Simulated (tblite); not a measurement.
**Question.** What does the GFN2-xTB structure of `F[Si@@H]([C@@H](C)CS)C[SiH3]` look like in three dimensions?

**Answer.** 
```xyz
21
C4H13FSSi2 angstrom
C     -1.6925   -1.4203    0.8093
C     -1.2819   -0.3914   -0.2417
C     -2.4096    0.6064   -0.4804
S     -2.7589    1.6843    0.9549
Si     0.3648    0.4625    0.2135
F      0.4787    1.7379   -0.7885
C      1.8459   -0.6647   -0.0949
Si     3.5224    0.2335   -0.0372
H     -0.9046   -2.1546    0.9584
H     -1.8887   -0.9296    1.7599
H     -2.5981   -1.9437    0.5044
H     -1.1477   -0.9207   -1.1947
H     -3.3505    0.0861   -0.6681
H     -2.1910    1.2576   -1.3247
H     -1.7975    2.5712    0.7169
H      0.3618    1.0709    1.5371
H      1.8473   -1.4603    0.6486
H      1.7445   -1.1549   -1.0637
H      3.5993    1.2151   -1.1160
H      4.5873   -0.7612   -0.2011
H      3.6599    0.8927    1.2623
```

Orientation and origin are arbitrary. Atoms count from 1 in this order. Si5 (fluorine-bound silicon) is distorted tetrahedral (angles from 103.4° to 113.7°). The 3 C–Si bonds span 1.887 Å (Si5–C7, drawn single) to 1.910 Å (C2–Si5, drawn single), a spread of 0.023 Å. Of the pairs four or more bonds apart, Si5···H15 is among the closest relative to their van der Waals radii: 3.06 Å, 93 % of the sum of Bondi's values. Si8 (SiH3 silicon) is tetrahedral (angles from 108.4° to 110.4°).

Bonds between heavy atoms (Å): C1–C2 1.527, C2–C3 1.525, C3–S4 1.829, C2–Si5 1.910, Si5–F6 1.626, Si5–C7 1.887, C7–Si8 1.903.

Structure optimised with GFN2-xTB, isolated species.

Point group: C1 (no symmetry element, even within 0.4 Å). Its GFN2-xTB frequencies are all real (lowest 30 cm⁻¹). One conformer, not necessarily the lowest (C1–C2–C3–S4 67°, C2–C3–S4–H 83°, C1–C2–Si5–F6 -167°, C2–Si5–C7–Si8 167°). 3 starts were optimised and ended at 0.00, 0.50 and 0.93 kcal/mol (GFN2-xTB); the lowest of these is shown.

All values are computed, not measured.

Wall-clock times with 21 atoms in the input: GFN2-xTB harmonic vibrations run, 3.7 s; GFN2-xTB geometry optimisation, 5.2 s. They ran on one thread of Intel Xeon at 2.5 GHz. Each time covers all that its run computed. The hosts were shared, so the times are rough.
